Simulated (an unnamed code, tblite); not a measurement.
Removing and adding an electron: `C#Cc1ccc(C#Cc2ccc(C#Cc3ccccc3)cc2)cc1`. The state is a singlet with charge 0. Geometry: r2SCAN-D4/def2-SVP. The unnamed code, gas phase; energy differences of separate SCF runs; the oxidised species was run as a doublet alone; the reduced species was run as a doublet alone.

```xyz
38

C    -8.111   -6.409    0.421
C    -7.156   -5.654    0.372
C    -6.040   -4.770    0.315
C    -5.392   -4.508   -0.913
C    -4.304   -3.646   -0.969
C    -3.822   -3.016    0.201
C    -2.707   -2.133    0.143
C    -1.746   -1.376    0.091
C    -0.629   -0.495    0.033
C    -0.812    0.888   -0.190
C     0.278    1.747   -0.247
C     1.593    1.257   -0.084
C     2.710    2.137   -0.142
C     3.669    2.897   -0.190
C     4.787    3.779   -0.249
C     5.433    4.039   -1.477
C     6.526    4.903   -1.529
C     6.994    5.522   -0.364
C     6.360    5.271    0.858
C     5.266    4.409    0.921
C     1.776   -0.127    0.139
C     0.686   -0.986    0.195
C    -4.471   -3.278    1.428
C    -5.560   -4.140    1.484
H    -8.952   -7.076    0.465
H    -5.759   -4.991   -1.821
H    -3.807   -3.447   -1.922
H    -1.826    1.276   -0.318
H     0.128    2.816   -0.419
H     5.064    3.554   -2.384
H     7.018    5.096   -2.487
H     7.851    6.200   -0.410
H     6.722    5.753    1.771
H     4.768    4.211    1.873
H     2.790   -0.515    0.266
H     0.836   -2.055    0.367
H    -4.105   -2.795    2.337
H    -6.056   -4.339    2.437
```

The xTB rows come from tblite. Single mean-field runs in def2-TZVP are fitted with def2-universal-jkfit. HOMO above LUMO, or a gap near zero within one spin, warns that the state may not be the lowest or that an electron is smeared out.

```
            level  −HOMO (eV)  vertical IE (eV)  −LUMO (eV)  vertical EA (eV)  HOMO–LUMO gap (eV)  IE − EA (eV)                                                                                                               remarks
         GFN1-xTB       11.20             12.84        8.07              6.43                3.13          6.41                                                                                                                     –
         GFN2-xTB       10.19             11.89        7.03              5.35                3.16          6.53                                                                                                                     –
 PBE-D4/def2-TZVP        5.59              7.26        2.42              0.86                3.17          6.40  HOMO above zero (-1 doublet), gap within one spin near zero (+1 doublet), gap within one spin near zero (-1 doublet)
PBE0-D4/def2-TZVP        6.49              7.68        1.67              0.57                4.82          7.11                                                                                          HOMO above zero (-1 doublet)
```

   A HOMO above zero means that the electron is unbound at that level or that self-interaction error raises the level; the energy of removing that electron tells which. Raw xTB energy differences between charge states are shifted by several eV; the methods need an empirical correction for them. Sets without diffuse functions give affinities that are too small.

Wall time of the runs with 38 atoms in the input: PBE-D4/def2-TZVP single point in the unnamed code (3 runs), 8 to 9 s each on one NVIDIA H100 GPU, with 2 threads; PBE0-D4/def2-TZVP single point in the unnamed code (3 runs), 6 to 18 s each on one NVIDIA H100 GPU, with 2 threads. They ran on 2 threads of AMD EPYC 7R13, plus one NVIDIA H100 GPU. Each time covers all that its run computed. The hosts and some GPUs were shared with other jobs. The unnamed code was a development build.
